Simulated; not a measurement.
`BNC(C)C` + `C[CH](F)[AlH2]` → `BC(C)F` + `CC(C)[NH][AlH2]`  (redistribution)

Calculated with an electronic-structure code (gas phase, PBE0-D4/def2-TZVP geometries, no zero-point term in ΔE). CCSD(T)/CBS is the MP2 limit (def2-TZVPP, def2-QZVPP) plus CCSD(T) − MP2 in def2-TZVPP, frozen cores. DFT in def2-TZVPP. One conformer a species, not always the lowest.

| level | ΔE (kcal/mol) |
| --- | --- |
| PBE0 | 8.4 |
| CCSD/def2-SVP | 8.6 |

Q: What does CCSD(T)/CBS give? (Estimate.)

A: the program gave: +6.9 kcal/mol. The listed levels differ from it by 1.5, 1.7 kcal/mol.

Q: What do rigid-rotor, harmonic-oscillator terms from PBE0-D4/def2-TZVP frequencies (298.15 K, 1 bar) make of the CCSD(T)/CBS value? (Estimate.)

A: the program gave: ΔZPE = -0.8 kcal/mol, ΔH = +6.1 kcal/mol, ΔS = -6 J/(mol·K), ΔG = +6.5 kcal/mol.

Largest T1 diagnostic among the species: 0.011.

From PBE to PBE0 (25 % exact exchange), in def2-TZVPP and without D4, ΔE moves by −1.0 kcal/mol. Leaving LDA and LC-ωPBE aside and taking each functional with its dispersion term where it has one, the values, not all of them listed here, spread over 3.2 kcal/mol, from B97M-V to PBE-D4.

CCSD(T)/CBS has its own doubt, a few kJ/mol and more with outer-core shells, so smaller differences from it don't rank the levels.

Wall times of runs on species here (10 to 15 atoms): PBE-D4/def2-TZVPP single point (4 runs), 2.2 to 3.5 s each; CCSD(T)/def2-TZVPP single point (4 runs), 63 s to 17 min each. They ran on 2 to 4 threads of Arm Neoverse V1 or Arm Neoverse V2. The hosts were shared, so the times are rough. The program was a development build.
